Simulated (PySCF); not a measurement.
## Electron correlation in At⁻ (astatine, charge -1)

[Rn], closed-shell 1S. All numbers are calculated (PySCF 2.14, a scalar-relativistic core potential, in aug-cc-pwCVTZ-PP with ECP60MDF (8s7p6d4f1g, 96 functions)). Frozen: 5s2 5p6 5d10; 8 electrons correlated.

| level | correlation energy (mhartree) |
| --- | --- |
| CCSD | -151.75 |
| (T) | -6.65 |
| CCSD(T) | -158.40 |

Diagnostics: T1 = 0.0068, D1 = 0.0136, largest double amplitude 0.029.

Cost of the coupled-cluster step: about 11 core-seconds, for 8 correlated electrons.

Iterations:

```
CC2 = 0
CCSD nocc = 4, nmo = 87
frozen orbitals [0, 1, 2, 3, 4, 5, 6, 7, 8]
max_cycle = 100
direct = 0
conv_tol = 1e-08
conv_tol_normt = 1e-06
diis_space = 8
diis_start_cycle = 0
Init t2, MP2 energy = -261.578294439678  E_corr(MP2) -0.139636176253558
Init E_corr(CCSD) = -0.139636176292924
cycle = 1  E_corr(CCSD) = -0.148506825024332  dE = -0.00887064873  norm(t1,t2) = 0.0276515
cycle = 2  E_corr(CCSD) = -0.150986321785228  dE = -0.00247949676  norm(t1,t2) = 0.00864863
cycle = 3  E_corr(CCSD) = -0.151651173038159  dE = -0.000664851253  norm(t1,t2) = 0.00337289
cycle = 4  E_corr(CCSD) = -0.151779340563992  dE = -0.000128167526  norm(t1,t2) = 0.000897608
cycle = 5  E_corr(CCSD) = -0.151749143178444  dE = 3.01973855e-05  norm(t1,t2) = 0.00028724
cycle = 6  E_corr(CCSD) = -0.151745298916374  dE = 3.84426207e-06  norm(t1,t2) = 4.25677e-05
cycle = 7  E_corr(CCSD) = -0.15174663071344  dE = -1.33179707e-06  norm(t1,t2) = 1.16679e-05
cycle = 8  E_corr(CCSD) = -0.151746587782646  dE = 4.2930794e-08  norm(t1,t2) = 2.26509e-06
cycle = 9  E_corr(CCSD) = -0.151746551229391  dE = 3.65532554e-08  norm(t1,t2) = 3.60148e-07
cycle = 10  E_corr(CCSD) = -0.151746559177708  dE = -7.94831639e-09  norm(t1,t2) = 1.06454e-07
CCSD converged
E(CCSD) = -261.5904048226022  E_corr = -0.1517465591777075
CCSD(T) correction = -0.00664944578512194
```
